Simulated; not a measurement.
Program: an electronic-structure code.

input.yaml

```yaml
crystal:
  periodic: [false, false, false]
  atoms:
    - { symbol: B, position_ang: [0.0, 0.0, -0.282656] }
    - { symbol: F, position_ang: [0.0, 0.0, 1.027829] }
    - { symbol: F, position_ang: [1.134791, 0.0, -0.937693] }
    - { symbol: F, position_ang: [-1.134791, 0.0, -0.937693] }
    - { symbol: H, position_ang: [0.0, 0.0, 4.170214] }
magnetization:
  spin_polarized: true
  initial_magnetization: 1
basis:
  gaussian: { orbitals: def2-SVP }
hamiltonian:
  xc: pbe0
  dispersion: d4
neb:
  order_check: false
  images: 7
  f_tol: 0.05
  max_iterations: 8
  max_displacement: 0.5
  optimiser: fire
  final_atoms:
    - { symbol: B, position_ang: [7.16e-06, 0.33635492, -0.39792384] }
    - { symbol: F, position_ang: [0.0001686, 0.59384315, 1.91998935] }
    - { symbol: F, position_ang: [1.13405988, -0.32927661, -0.36487212] }
    - { symbol: F, position_ang: [-1.13403623, -0.32927661, -0.36427071] }
    - { symbol: H, position_ang: [-0.00019941, -0.27164486, 2.24707833] }
  initial_path:
    images:
      - { positions_ang: [[0.0, 0.0, -0.282656], [0.0, 0.0, 1.027829], [1.134791, 0.0, -0.937693], [-1.134791, 0.0, -0.937693], [0.0, 0.0, 4.170214]] }
      - { positions_ang: [[0.0, 0.0, -0.21199195], [0.0, 0.0, 1.1633718], [1.13686825, 0.0, -0.8682697], [-1.13686825, 0.0, -0.8682697], [0.0, 0.0, 3.82516055]] }
      - { positions_ang: [[0.0, 0.0, -0.1413279], [0.0, 0.0, 1.2989146], [1.1389455, 0.0, -0.7988464], [-1.1389455, 0.0, -0.7988464], [0.0, 0.0, 3.4801071]] }
      - { positions_ang: [[0.0, 0.0, -0.07066385], [0.0, 0.0, 1.4344574], [1.14102275, 0.0, -0.7294231], [-1.14102275, 0.0, -0.7294231], [0.0, 0.0, 3.13505365]] }
      - { positions_ang: [[0.0, 0.0, 2.0e-07], [0.0, 0.0, 1.5700002], [1.1431, 0.0, -0.6599998], [-1.1431, 0.0, -0.6599998], [0.0, 0.0, 2.7900002]] }
      - { positions_ang: [[1.79e-06, 0.08408873, -0.09948081], [4.215e-05, 0.14846079, 1.65749749], [1.14083997, -0.08231915, -0.58621788], [-1.14083406, -0.08231915, -0.58606753], [-4.985e-05, -0.06791122, 2.65426973]] }
      - { positions_ang: [[3.58e-06, 0.16817746, -0.19896182], [8.43e-05, 0.29692158, 1.74499477], [1.13857994, -0.1646383, -0.51243596], [-1.13856811, -0.1646383, -0.51213526], [-9.97e-05, -0.13582243, 2.51853927]] }
      - { positions_ang: [[5.37e-06, 0.25226619, -0.29844283], [0.00012645, 0.44538236, 1.83249206], [1.13631991, -0.24695745, -0.43865404], [-1.13630217, -0.24695745, -0.43820298], [-0.00014955, -0.20373365, 2.3828088]] }
      - { positions_ang: [[7.16e-06, 0.33635492, -0.39792384], [0.0001686, 0.59384315, 1.91998935], [1.13405988, -0.32927661, -0.36487212], [-1.13403623, -0.32927661, -0.36427071], [-0.00019941, -0.27164486, 2.24707833]] }
  n_images: 5
```

Command:

```bash
$ dft run input.yaml --threads 2 --pin off --max-ram 3072MiB --backend cpu --events-out ev --progress --plain --runs-dir out
```

**Question.** What happens when this is run?

**Answer.** The input was rejected before any iteration.

```
Error: YAML parse error: error: line 41 column 3: unknown field `n_images`, expected one of images, spring, climbing, order_check, relax_end_points, f_tol, exx_force_gate, max_iterations, max_displacement, density_extrapolation, optimiser, initial_path, freeze_fraction, magnetization_jump, magnetization_bend, levels_near_fermi, parallel_images, constraints, final_atoms
  --> <input>:41:3
   |
39 |       - { positions_ang: [[5.37e-06, 0.25226619, -0.29844283], [0.0…
40 |       - { positions_ang: [[7.16e-06, 0.33635492, -0.39792384], [0.0…
41 |   n_images: 5
   |   ^ unknown field `n_images`, expected one of images, spring, climbing, order_check, relax_end_points, f_tol, exx_force_gate, max_iterations, max_displacement, density_extrapolation, optimiser, initial_path, freeze_fraction, magnetization_jump, magnetization_bend, levels_near_fermi, parallel_images, constraints, final_atoms
```

The PBE0-D4/def2-SVP path search behind this (5 atoms in its input) lasted 0.02 s of wall time on 2 threads of Arm Neoverse V2. The host was shared, so the time is rough. The program was a development build.
